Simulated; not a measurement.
Values are calculated unless marked as measured or tabulated.
All-electron atom: Db7+ in [Rn] 5f12.

Code: a radial shooting solver on a logarithmic mesh with Libxc functionals. Model: scalar-relativistic Kohn-Sham, r2SCAN, spin-polarised, spherical densities, finite nucleus; open shells are filled with parallel spins first (spin-orbit coupling, left out, can overturn this in heavy ions); meta-GGA in the generalised Kohn-Sham scheme; Fermi nuclear charge, rms radius 5.96 fm (estimated from 0.836 A^(1/3) + 0.57 fm).

Energy parts (eV):
| part | energy |
|---|---|
| total | -1073255.41 |
| kinetic | 1351075.19 |
| electron-nucleus | -2788593.11 |
| Hartree | 380577.18 |
| exchange-correlation | -16314.66 |

Orbitals (lengths in bohr, moments of r in powers of bohr; r(90%) holds 90 % of the orbital's charge):
orbital  occ.  eigenvalue (eV)  <1/r>  r(90%)      <r>
1s up       1        -161895.3  159.7  0.0208  0.01105
1s down     1        -161895.3  159.7  0.0208  0.01105
2s up       1        -32074.48  37.75  0.0730  0.04634
2s down     1        -32074.47  37.75  0.0730  0.04634
2p up       3        -25156.62  28.73  0.0743  0.04520
2p down     3        -25156.60  28.73  0.0743  0.04520
3s up       1        -8523.851  13.68   0.177   0.1202
3s down     1        -8523.257  13.68   0.177   0.1202
3p up       3        -6653.235  11.21   0.192   0.1278
3p down     3        -6652.581  11.21   0.192   0.1278
3d up       5        -5353.021  10.19   0.181   0.1173
3d down     5        -5352.513  10.19   0.181   0.1173
4s up       1        -2419.957  5.990   0.367   0.2571
4s down     1        -2419.691  5.989   0.367   0.2571
4p up       3        -1811.193  5.048   0.408   0.2831
4p down     3        -1811.050  5.047   0.408   0.2831
4d up       5        -1313.273  4.536   0.431   0.2925
4d down     5        -1313.071  4.536   0.431   0.2925
4f up       7        -827.3785  4.187   0.428   0.2805
4f down     7        -826.8961  4.186   0.428   0.2805
5s up       1        -657.4384  2.788   0.727   0.5169
5s down     1        -655.9693  2.792   0.726   0.5163
5p up       3        -460.2355  2.343   0.834   0.5890
5p down     3        -458.2739  2.346   0.833   0.5885
5d up       5        -284.1500  1.993   0.968   0.6703
5d down     5        -281.9682  1.994   0.968   0.6702
5f up       7        -120.4773  1.536    1.29   0.8450
5f down     5        -118.4426  1.532    1.30   0.8485
6s up       1        -178.2649  1.252    1.51    1.076
6s down     1        -176.8760  1.246    1.52    1.080
6p up       3        -125.5520  1.006    1.83    1.296
6p down     3        -124.7104  1.000    1.84    1.302

The highest occupied level is 5f down at -118.44 eV. The spin density at the nucleus is -7.27 e/bohr^3 (1s 0.06, 2s -2.09, 3s -35.02, 4s 44.07, 5s -99.19, 6s 84.90). The density falls to 0.001 e/bohr^3 at r = 2.71 bohr. Summed over all electrons, <r^2> = 35.18 bohr^2, which gives a Langevin (diamagnetic) susceptibility term of -27.9 x 10^-6 cm^3/mol.

The run behind this took 0.33 s of wall time on one thread (processor not recorded).
